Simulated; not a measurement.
Es II, 98 electrons, occupied as [Rn] 5f11 7s1.

Calculated with a radial shooting solver on a logarithmic mesh with Libxc functionals: Dirac Kohn-Sham, PBE, spin-unpolarised, spherical densities, point nucleus; open shells fill j = l - 1/2 first.

Energy parts (eV):
| part | energy |
|---|---|
| total | -925374.64 |
| kinetic | 1191026.91 |
| electron-nucleus | -2442154.88 |
| Hartree | 340733.30 |
| exchange-correlation | -14979.97 |

Orbitals (lengths in bohr, moments of r in powers of bohr; r(max) is where P^2 peaks; r(90%) holds 90 % of the orbital's charge):
orbital	occ.	eigenvalue (eV)	<r^2>	r(max)	<r>	r(90%)
1s1/2	2	-138978.3	0.0002104	0.007033	0.01216	0.0227
2s1/2	2	-26709.06	0.003063	0.04315	0.05020	0.0800
2p1/2	2	-25798.21	0.002076	0.03012	0.04023	0.0688
2p3/2	4	-20240.47	0.003234	0.04002	0.05148	0.0838
3s1/2	2	-6899.034	0.01990	0.1224	0.1313	0.194
3p1/2	2	-6488.017	0.01775	0.1128	0.1228	0.187
3p3/2	4	-5182.646	0.02380	0.1323	0.1430	0.214
3d3/2	4	-4557.389	0.01768	0.1011	0.1227	0.191
3d5/2	6	-4305.128	0.01926	0.1062	0.1285	0.198
4s1/2	2	-1834.109	0.09092	0.2716	0.2835	0.406
4p1/2	2	-1645.570	0.08994	0.2670	0.2808	0.407
4p3/2	4	-1292.836	0.1158	0.3039	0.3193	0.461
4d3/2	4	-1001.002	0.1130	0.2906	0.3133	0.463
4d5/2	6	-938.1552	0.1209	0.3008	0.3243	0.479
4f5/2	6	-553.6326	0.1101	0.2516	0.3076	0.473
4f7/2	8	-536.2919	0.1137	0.2560	0.3129	0.480
5s1/2	2	-423.7365	0.3738	0.5538	0.5780	0.815
5p1/2	2	-346.7978	0.3997	0.5659	0.5964	0.848
5p3/2	4	-256.3730	0.5156	0.6397	0.6776	0.963
5d3/2	4	-145.2741	0.6273	0.6786	0.7430	1.08
5d5/2	6	-131.9008	0.6755	0.7018	0.7710	1.12
6s1/2	2	-64.4666	1.832	1.165	1.279	1.82
6p1/2	2	-41.8905	2.309	1.265	1.431	2.07
6p3/2	4	-28.1417	3.320	1.485	1.713	2.50
5f5/2	6	-11.9473	1.612	0.8404	1.137	1.84
5f7/2	5	-10.1699	1.770	0.8586	1.185	1.94
7s1/2	1	-9.4659	14.10	3.067	3.540	5.15

The highest occupied level is 7s1/2 at -9.466 eV. Summed over all electrons, <r^2> = 68.30 bohr^2, which gives a Langevin (diamagnetic) susceptibility term of -54.1 x 10^-6 cm^3/mol. The density falls to 0.001 e/bohr^3 at r = 4.39 bohr.

Cost: the run behind this took 0.22 s of wall time on one thread (processor not recorded).
